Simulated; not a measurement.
Reactions of `N[SiH2][SiH](F)Br`.

Computed with an electronic-structure code on PBE0-D4/def2-TZVP structures; ΔE is electronic, products minus reactants. CCSD(T)/CBS is the MP2 limit (def2-TZVPP, def2-QZVPP) plus CCSD(T) − MP2 in def2-TZVPP, frozen cores. This one scheme is used for every species. DFT in def2-TZVPP. For Br outer-core shells are correlated without core-valence functions, which leaves a few kJ/mol of doubt a bond. Scalar relativity is left out up to krypton. One conformer a species, not always the lowest.

```json
{"reaction": "`N[SiH2][SiH](F)Br` + `FC[SiH3]` → `N[SiH2][SiH2]F` + `FC([SiH3])Br`", "r2SCAN-D4 (kcal/mol)": "37.0", "CCSD/CBS(def2) (kcal/mol)": "37.9", "PBE0-D4 (kcal/mol)": "37.3", "B2PLYP (kcal/mol)": "36.6", "CCSD(T)/CBS(def2) (kcal/mol)": "37.3"}
{"reaction": "`N[SiH2][SiH](F)Br` + H–F → `F[SiH2][SiH](F)Br` + NH₃", "r2SCAN-D4 (kcal/mol)": "-18.5", "CCSD/CBS(def2) (kcal/mol)": "-17.8", "PBE0-D4 (kcal/mol)": "-16.4", "B2PLYP (kcal/mol)": "-19.2", "CCSD(T)/CBS(def2) (kcal/mol)": "-17.3"}
{"reaction": "`N[SiH2][SiH](F)Br` + `NCS[SiH3]` → `N[SiH](F)Br` + `N[SiH2]CS[SiH3]`", "r2SCAN-D4 (kcal/mol)": "-37.6", "CCSD/CBS(def2) (kcal/mol)": "-39.1", "PBE0-D4 (kcal/mol)": "-35.0", "B2PLYP (kcal/mol)": "-38.4", "CCSD(T)/CBS(def2) (kcal/mol)": "-38.8"}
{"reaction": "`N[SiH2][SiH](F)Br` + `CC` → `CC[SiH](F)Br` + `N[SiH3]`", "r2SCAN-D4 (kcal/mol)": "-1.6", "CCSD/CBS(def2) (kcal/mol)": "-2.8", "PBE0-D4 (kcal/mol)": "-0.3", "B2PLYP (kcal/mol)": "-2.7", "CCSD(T)/CBS(def2) (kcal/mol)": "-2.7"}
{"reaction": "`N[SiH2][SiH](F)Br` + `C=CC=N` → `N=C[SiH2]N` + `C=C[SiH](F)Br`", "r2SCAN-D4 (kcal/mol)": "-3.1", "CCSD/CBS(def2) (kcal/mol)": "-5.6", "PBE0-D4 (kcal/mol)": "-1.9", "B2PLYP (kcal/mol)": "-5.0", "CCSD(T)/CBS(def2) (kcal/mol)": "-5.2"}
```

Largest T1 diagnostic: 0.012, for `C=CC=N`.

Wall times of runs on species here (2 to 14 atoms): PBE0-D4/def2-TZVPP single point (16 runs), 0.15 to 6.5 s each on 2 to 4 threads, plus one NVIDIA H100 GPU for one of the runs; PBE0-D4/def2-TZVP vibrational analysis (12 runs), 1.2 s to 2.7 min each on 2 to 4 threads, plus one NVIDIA H100 GPU for one of the runs. They ran on various AMD EPYC, Arm Neoverse and Intel Xeon processors (where recorded). Some hosts and some GPUs were shared, and the program was a development build.
